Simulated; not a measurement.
All-electron atom: Hs3+ in [Rn] 5f14 6d4 7s1 (the NIST ground configuration). Calculated with a radial shooting solver on a logarithmic mesh with Libxc functionals: scalar-relativistic Kohn-Sham, exchange-only PBE, spin-polarised, spherical densities, point nucleus; open shells are filled with parallel spins first (spin-orbit coupling, left out, can overturn this in heavy ions).

Radial electron density D(r) = 4 pi r^2 rho(r):

r (bohr),D(r) (e/bohr),spin D(r)
0.001591,87.36,0.00360
0.002157,111.6,0.00429
0.002946,136.9,0.00470
0.003993,157.1,0.00443
0.005455,167.3,0.00310
0.007393,162.8,0.000763
0.0101,148.2,-0.00167
0.01369,141.3,-0.00165
0.0187,162.4,0.00428
0.02534,204.6,0.0187
0.03462,223.0,0.0477
0.04693,192.9,0.100
0.06411,180.0,0.159
0.08688,217.3,0.115
0.1187,196.1,-0.0236
0.1609,148.2,0.0938
0.2198,170.2,0.257
0.2978,124.8,0.0306
0.4037,67.83,0.303
0.5514,67.26,0.471
0.7474,46.53,0.00196
1.021,24.93,0.993
1.384,12.64,2.88
1.89,5.076,3.04
2.562,1.680,1.49
3.5,0.3069,0.302
4.744,0.02156,0.0215
6.48,0.0003017,0.000302

D(r) has 5 maxima, at r = 0.00577, 0.0330, 0.0956, 0.225, 0.521 bohr, and minima at 0.0130, 0.0587, 0.163, 0.437 bohr, inside which lie 1.78, 10.60, 30.29, 62.92 electrons.

Cost: the calculation behind this took 0.45 s (wall time) on one thread (processor not recorded).
